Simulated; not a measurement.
A set of 12 reactions (redistribution), with CCSD(T)/CBS values in kJ/mol:

```json
{"reaction": "`[CH3][In]([SiH3])[Cl]` + `N#[C][SnH2][Cl]` → `[SiH3][In]([Cl])[Cl]` + `[CH3][SnH2][C]#N`", "ΔE": "-46.9"}
{"reaction": "`BC[SiH](N)Cl` + `[F][GeH2][Br]` → `N[SiH](Cl)[GeH2][F]` + `BCBr`", "ΔE": "139.4"}
{"reaction": "`C[SiH](N)CS` + `N[SiH](F)BCl` → `C[Si@H](N)[Si@@H](N)F` + `SCBCl`", "ΔE": "-9.1"}
{"reaction": "`C[O][In]([CH3])[O]C` + `CO[SiH3]` → `C[O][InH][O]C` + `CCO[SiH3]`", "ΔE": "18.5"}
{"reaction": "`COB(F)OC` + `C[Se][SiH2]Cl` → `COB(F)Cl` + `CO[SiH2][Se]C`", "ΔE": "48.3"}
{"reaction": "`CO[SiH](S)Cl` + `CC[Si]O[SiH3]` → `CO[SiH](Cl)O[SiH3]` + `CC[Si]S`", "ΔE": "-41.1"}
{"reaction": "`O[SiH2]N[SiH](O)O` + `C[SiH](O)Br` → `O[SiH](O)Br` + `C[SiH](O)N[SiH2]O`", "ΔE": "9.9"}
{"reaction": "`[BH2][GeH2][CH2][SiH3]` + `CB(N)C[SiH3]` → `BB(C)C[SiH3]` + `[NH2][GeH2][CH2][SiH3]`", "ΔE": "128.6"}
{"reaction": "`[CH3][GeH]([F])[N]=C=O` + `C#[C][GeH2][Cl]` → `O=C=[N][GeH]([F])[Cl]` + `C#[C][GeH2][CH3]`", "ΔE": "9.6"}
{"reaction": "`[BH2][GeH2][CH2][SiH3]` + `F[SiH2]OP` → `[BH2][GeH2][PH2]` + `F[SiH2]OC[SiH3]`", "ΔE": "64.5"}
{"reaction": "`[F][GeH2][SH]` + `OB(S)[SiH2]Cl` → `[F][GeH2][SiH2]Cl` + `OB(S)S`", "ΔE": "-31.4"}
{"reaction": "`[GaH2][NH][SiH2][SiH2][GeH3]` + `BO` → `O[SiH2][SiH2][GeH3]` + `B[NH][GaH2]`", "ΔE": "-12.8"}
```

Computed with an electronic-structure code on PBE0-D4/def2-TZVP structures; ΔE is electronic, products minus reactants. CCSD(T)/CBS is the MP2 limit (def2-TZVPP, def2-QZVPP) plus CCSD(T) − MP2 in def2-TZVPP, frozen cores. This one scheme is used for every species. DFT in def2-TZVPP. B3LYP here is the variant with VWN-RPA as its local correlation; programs differ in this. def2 core potentials past Kr. For Br, Ga, Ge, In, Se, Sn outer-core shells are correlated without core-valence functions, which leaves a few kJ/mol of doubt a bond. Scalar relativity is left out up to krypton. One conformer a species, not always the lowest. Close contacts that the SMILES don't draw, and that count in the energies: Br···B 2.32 Å in `BCBr`.

Task: Give the mean, mean absolute and largest difference (level minus CCSD(T)/CBS, kJ/mol) for: r2SCAN-D4, B2PLYP, PBE, r2SCAN, PBE0, B3LYP, SCS-MP2/def2-TZVPP, CCSD/def2-TZVPP, CCSD(T)/def2-TZVPP, HF/def2-QZVPP, MP2/def2-QZVPP, SCS-MP2/def2-QZVPP, MP2/CBS(def2), CCSD/CBS(def2). (An estimate is asked.)

Result: The calculation gave: 
```json
{"level": "r2SCAN-D4", "mean": "-2.6", "mean absolute": "3.0", "largest": "-11.8"}
{"level": "B2PLYP", "mean": "-2.1", "mean absolute": "2.6", "largest": "-11.9"}
{"level": "PBE", "mean": "-5.3", "mean absolute": "6.0", "largest": "-23.2"}
{"level": "r2SCAN", "mean": "-2.9", "mean absolute": "3.3", "largest": "-12.1"}
{"level": "PBE0", "mean": "-3.8", "mean absolute": "4.5", "largest": "-16.2"}
{"level": "B3LYP", "mean": "-3.9", "mean absolute": "4.7", "largest": "-19.2"}
{"level": "SCS-MP2/def2-TZVPP", "mean": "-0.1", "mean absolute": "2.2", "largest": "7.0"}
{"level": "CCSD/def2-TZVPP", "mean": "-0.7", "mean absolute": "1.7", "largest": "5.5"}
{"level": "CCSD(T)/def2-TZVPP", "mean": "-0.8", "mean absolute": "1.1", "largest": "-3.1"}
{"level": "HF/def2-QZVPP", "mean": "-1.7", "mean absolute": "9.7", "largest": "31.1"}
{"level": "MP2/def2-QZVPP", "mean": "1.1", "mean absolute": "2.1", "largest": "7.1"}
{"level": "SCS-MP2/def2-QZVPP", "mean": "0.4", "mean absolute": "2.3", "largest": "7.3"}
{"level": "MP2/CBS(def2)", "mean": "1.4", "mean absolute": "2.1", "largest": "6.6"}
{"level": "CCSD/CBS(def2)", "mean": "0.1", "mean absolute": "1.6", "largest": "4.8"}
```

The largest T1 diagnostic in the set is 0.017, for `C[O][InH][O]C` (customary mark 0.02).

CCSD(T)/CBS is a level of theory with its own doubt, and the functionals carry their triple-zeta basis error, so these figures describe this set and don't rank the functionals.

Wall times of runs on species here (5 to 15 atoms): PBE0-D4/def2-TZVPP single point (47 runs), 0.65 to 11 s each on 2 to 4 threads, plus one NVIDIA H100 GPU for 7 of the runs; r2SCAN-D4/def2-TZVPP single point (47 runs), 1.4 to 28 s each on 2 to 4 threads, plus one NVIDIA H100 GPU for 7 of the runs; MP2/def2-QZVPP single point (44 runs), 4.2 to 44 s each on 2 to 4 threads, plus one NVIDIA H100 GPU for 8 of the runs; PBE0-D4/def2-TZVP relaxation (47 runs), 3.9 s to 2.7 min each on 2 to 4 threads, plus one NVIDIA H100 GPU for 8 of the runs; CCSD(T)/def2-TZVPP single point (47 runs), 2.2 s to 6.9 min each on 2 to 4 threads, plus one NVIDIA H100 GPU for 10 of the runs; PBE0-D4/def2-TZVP vibrational analysis (32 runs), 13 s to 6.8 min each on 2 to 4 threads, plus one NVIDIA H100 GPU for 4 of the runs. They ran on various AMD EPYC, Arm Neoverse and Intel Xeon processors (where recorded). Some hosts and some GPUs were shared, so the times are rough. The program was a development build.
